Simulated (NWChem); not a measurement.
Species: AlNH₃Cl₃; SMILES of its parts N.[Cl][Al]([Cl])[Cl]

```xyz
8

Al     0.0000     0.0000     0.0122
Cl     0.4088    -2.0435     0.4095
Cl    -1.9741     0.6678     0.4096
Cl     1.5653     1.3758     0.4094
N      0.0000     0.0000    -2.0019
H      0.7190     0.6319    -2.3614
H     -0.9067     0.3066    -2.3615
H      0.1879    -0.9386    -2.3613
```
Atoms are numbered in this order, from 1.

Structure relaxed at the PBE0/def2-SVP level.

Q: List the 4 lowest vertical singlet excitations from PBE/6-31+G* (spherical d), TDA (NWChem).

A: 
| state | energy (eV) | oscillator strength | leading excitation (squared amplitude) |
|---|---|---|---|
| S1 | 5.42 | 0.000 | HOMO → LUMO (1.00) |
| S2 | 5.82 | 0.004 | HOMO−1 → LUMO (1.00) |
| S3 | 5.82 | 0.004 | HOMO−2 → LUMO (1.00) |
| S4 | 6.07 | 0.020 | HOMO−3 → LUMO (0.87) |
